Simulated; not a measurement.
Tb, 65 electrons, occupied as [Kr] 4d10 4f9 5s2 5p5 6s2 7s1 (not the ground configuration). Method: Dirac Kohn-Sham, B86b exchange with PBE correlation, spin-unpolarised, spherical densities, point nucleus; open shells fill j = l - 1/2 first; computed with a radial shooting solver on a logarithmic mesh with Libxc functionals.

Unscreened Slater integrals over Kohn-Sham orbitals (hartree). Large and small components are both included.

F0(7s1/2,7s1/2): 0.095113
F0(7s1/2,6s1/2): 0.11810
G0(7s1/2,6s1/2): 0.0052483
F0(7s1/2,4f7/2): 0.12609
G3(7s1/2,4f7/2): 0.0014896
F0(7s1/2,4f5/2): 0.12613
G3(7s1/2,4f5/2): 0.0014563
F0(6s1/2,6s1/2): 0.25271
F0(6s1/2,4f7/2): 0.32815
G3(6s1/2,4f7/2): 0.013512
F0(6s1/2,4f5/2): 0.32851
G3(6s1/2,4f5/2): 0.013111
F0(4f7/2,4f7/2): 1.0636
F2(4f7/2,4f7/2): 0.49084
F4(4f7/2,4f7/2): 0.30516
F6(4f7/2,4f7/2): 0.21877
F0(4f7/2,4f5/2): 1.0722
F2(4f7/2,4f5/2): 0.49532
F4(4f7/2,4f5/2): 0.30804
G2(4f7/2,4f5/2): 0.49422
G4(4f7/2,4f5/2): 0.30739
G6(4f7/2,4f5/2): 0.22040
F0(4f5/2,4f5/2): 1.0810
F2(4f5/2,4f5/2): 0.49994
F4(4f5/2,4f5/2): 0.31103

The run behind this took 0.22 s of wall time on one thread (processor not recorded).
